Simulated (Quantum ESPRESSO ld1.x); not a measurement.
Input file for ld1.x (Quantum ESPRESSO 7.5):

```
 &input
    zed=90.0,
    iswitch=1,
    rel=1,
    dft='REVPBE',
    config='[Rn] 5f1 7s0 6d0',
    prefix='ld1',
    max_out_wfc=37,
    file_charge='ld1.rho',
 /
```

It prints:

```
     Program LD1 v.7.5 starts

     --------------------------- All-electron run ----------------------------

     scalar relativistic calculation

     atomic number is 90.00
     dft =REVPBE   lsd =0 sic =0 latt =0  beta=0.20 tr2=1.0E-14
     Exchange-correlation= REVPBE
                           (   1   4   4   4   0   0   0)
     mesh =2139 r(mesh) =  99.90206 a.u. xmin = -8.00 dx = 0.00800
     1 Ry =  13.60569312 eV, c = 137.03599908

     n l     nl                  e(Ry)          e(Ha)          e(eV)
     1 0     1S 1( 2.00)     -8091.0577     -4045.5288   -110084.4481
     2 0     2S 1( 2.00)     -1501.4198      -750.7099    -20427.8564
     2 1     2P 1( 6.00)     -1255.9198      -627.9599    -17087.6597
     3 0     3S 1( 2.00)      -377.2678      -188.6339     -5132.9904
     3 1     3P 1( 6.00)      -308.7596      -154.3798     -4200.8877
     4 0     4S 1( 2.00)       -95.8327       -47.9164     -1303.8707
     4 1     4P 1( 6.00)       -73.4467       -36.7234      -999.2938
     3 2     3D 1(10.00)      -247.5169      -123.7584     -3367.6385
     5 0     5S 1( 2.00)       -22.1136       -11.0568      -300.8704
     5 1     5P 1( 6.00)       -15.3076        -7.6538      -208.2709
     4 2     4D 1(10.00)       -50.2929       -25.1465      -684.2702
     6 0     6S 1( 2.00)        -4.7850        -2.3925       -65.1028
     5 2     5D 1(10.00)        -8.0003        -4.0001      -108.8492
     4 3     4F 1(14.00)       -25.5015       -12.7508      -346.9661
     6 1     6P 1( 6.00)        -3.1471        -1.5736       -42.8186
     5 3     5F 1( 1.00)        -1.6642        -0.8321       -22.6423
     7 0     7S 1( 0.00)        -1.5372        -0.7686       -20.9153
     6 2     6D 1( 0.00)        -1.5743        -0.7872       -21.4200

     final scf error:  5.8E-15 reached in  39 iterations

     Etot =  -52893.623289 Ry,  -26446.811644 Ha, -719654.406630 eV

     Ekin =   61731.622903 Ry,   30865.811451 Ha,  839901.517198 eV
     Encl = -133349.805178 Ry,  -66674.902589 Ha,-1814316.527256 eV
     Eh   =   19631.744183 Ry,    9815.872092 Ha,  267103.486825 eV
     Exc  =    -907.185197 Ry,    -453.592599 Ha,  -12342.883396 eV

     normalization and overlap integrals

     s(1S/1S) =  1.000000  <r> =   0.0141  <r2> =    0.0003  r(max) =   0.0085
     s(1S/2S) = -0.051335
     s(1S/3S) = -0.022465
     s(1S/4S) = -0.011363
     s(1S/5S) = -0.005618
     s(1S/6S) = -0.002501
     s(1S/7S) = -0.001109
     s(2S/2S) =  1.000000  <r> =   0.0592  <r2> =    0.0042  r(max) =   0.0500
     s(2S/3S) = -0.014741
     s(2S/4S) = -0.007090
     s(2S/5S) = -0.003464
     s(2S/6S) = -0.001538
     s(2S/7S) = -0.000682
     s(2P/2P) =  1.000000  <r> =   0.0549  <r2> =    0.0037  r(max) =   0.0423
     s(2P/3P) = -0.011168
     s(2P/4P) = -0.005119
     s(2P/5P) = -0.002385
     s(2P/6P) = -0.000965
     s(3S/3S) =  1.000000  <r> =   0.1527  <r2> =    0.0267  r(max) =   0.1414
     s(3S/4S) = -0.005256
     s(3S/5S) = -0.002469
     s(3S/6S) = -0.001087
     s(3S/7S) = -0.000481
     s(3P/3P) =  1.000000  <r> =   0.1565  <r2> =    0.0284  r(max) =   0.1437
     s(3P/4P) = -0.004330
     s(3P/5P) = -0.001940
     s(3P/6P) = -0.000779
     s(4S/4S) =  1.000000  <r> =   0.3316  <r2> =    0.1240  r(max) =   0.3148
     s(4S/5S) = -0.001795
     s(4S/6S) = -0.000771
     s(4S/7S) = -0.000340
     s(4P/4P) =  1.000000  <r> =   0.3565  <r2> =    0.1442  r(max) =   0.3356
     s(4P/5P) = -0.001442
     s(4P/6P) = -0.000566
     s(3D/3D) =  1.000000  <r> =   0.1422  <r2> =    0.0236  r(max) =   0.1167
     s(3D/4D) = -0.003182
     s(3D/5D) = -0.001250
     s(3D/6D) = -0.000404
     s(5S/5S) =  1.000000  <r> =   0.6975  <r2> =    0.5436  r(max) =   0.6572
     s(5S/6S) = -0.000501
     s(5S/7S) = -0.000217
     s(5P/5P) =  1.000000  <r> =   0.7857  <r2> =    0.6926  r(max) =   0.7351
     s(5P/6P) = -0.000360
     s(4D/4D) =  1.000000  <r> =   0.3707  <r2> =    0.1581  r(max) =   0.3383
     s(4D/5D) = -0.001035
     s(4D/6D) = -0.000328
     s(6S/6S) =  1.000000  <r> =   1.5430  <r2> =    2.6536  r(max) =   1.4165
     s(6S/7S) = -0.000120
     s(5D/5D) =  1.000000  <r> =   0.9320  <r2> =    0.9871  r(max) =   0.8354
     s(5D/6D) = -0.000199
     s(4F/4F) =  1.000000  <r> =   0.3702  <r2> =    0.1610  r(max) =   0.2953
     s(4F/5F) = -0.000464
     s(6P/6P) =  1.000000  <r> =   1.8683  <r2> =    3.9034  r(max) =   1.6891
     s(5F/5F) =  1.000000  <r> =   1.5785  <r2> =    3.0293  r(max) =   1.1690
     s(7S/7S) =  1.000000  <r> =   3.4304  <r2> =   13.0328  r(max) =   3.2291
     s(6D/6D) =  1.000000  <r> =   2.6650  <r2> =    8.0239  r(max) =   2.3076

     ------------------------ End of All-electron run ------------------------
```

Run on one thread of a shared host, so times are rough (Intel(R) Xeon(R) Processor @ 2.60GHz): 0.93 s of CPU time, 1.9 s wall, 39 iterations on 2139 mesh points.
